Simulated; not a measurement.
PBE exchange is replaced step by step with exact exchange (0 % is PBE, 25 % PBE0; no dispersion term), basis def2-SVP. System: cis-Ni(SCN)2(PH3)2 (C2H6N2NiP2S2). Charge 0, multiplicity 1. Geometry: PBE-D4/def2-SVP, each spin state at its own.

The relaxed triplet has other bonds than the singlet, so its gap is one between isomers.

Geometry of the singlet:

Cartesian coordinates in Å:
```
Ni -0.304 0.256 -0.091
S -1.533 1.719 1.134
C -0.185 2.710 0.910
N 0.776 3.388 0.774
S -1.408 0.751 -2.012
C -2.257 -0.659 -1.636
N -2.828 -1.665 -1.380
P 1.006 -0.856 -1.379
H 2.076 -1.659 -0.849
H 1.757 -0.109 -2.337
H 0.392 -1.822 -2.232
P 0.460 -0.374 1.814
H 1.008 0.645 2.650
H 1.511 -1.351 1.916
H -0.472 -0.972 2.717
```

The name describes the singlet; other states may take another shape.

| exact exchange (%) | HOMO (eV) | LUMO (eV) | gap (eV) | triplet − singlet (kJ/mol) |
| --- | --- | --- | --- | --- |
| 10 | -6.00 | -3.53 | 2.47 | 14.3 |
| 15 | -6.21 | -3.32 | 2.89 | 5.6 |
| 40 | -7.31 | -2.15 | 5.16 | -50.7 |

Run times: 6 timed runs behind this (inputs of 15 atoms) needed 8 to 28 s of wall time each (median 13 s), on 4 threads of Intel Xeon Platinum 8259CL. Launch command: `dft run in.yaml --threads 4 --pin off --events-out ev --progress --plain --max-ram 8704MiB`. The hosts were shared with other jobs. The program was a development build.
